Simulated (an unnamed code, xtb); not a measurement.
One start, two levels: [Br3Ge]+ (intended: bonds Br1–Ge2, Ge2–Br3, Ge2–Br4), every atom displaced at random, sigma 0.30 A.

```xyz
4

Br     0.5101     1.6096    -1.7812
Ge     0.4354    -0.3068     0.1529
Br     1.3344    -1.7042     0.6125
Br    -2.2799     0.4014     1.0158
```
Charge +1, spin multiplicity 1.

With GFN2-xTB (xtb 6.7.1) the first stationary point (minimum) lies 847.3 kJ/mol below the start; the intended bonds are there; point group D3h.

Problem. What does PBE0/def2-TZVP, restricted as run in the unnamed code give from the same start?

Solution. The same connectivity: the first stationary point (minimum) lies 743.3 kJ/mol below the start; the intended bonds are there; point group D3h.
Bonds (Å): Br1–Ge2 2.203, Ge2–Br3 2.203, Ge2–Br4 2.203; angles (°): Br1–Ge2–Br3 120.0, Br1–Ge2–Br4 120.0, Br3–Ge2–Br4 120.0.  Bonds are judged by distance (1.2 times the sum of covalent radii, 1.32 for bridging hydrogen, 1.5 where pieces are held stiffly; atoms across a flat four-ring of two O, N, S or halogen bridges, and doubly bridged s-block atoms, are not joined).
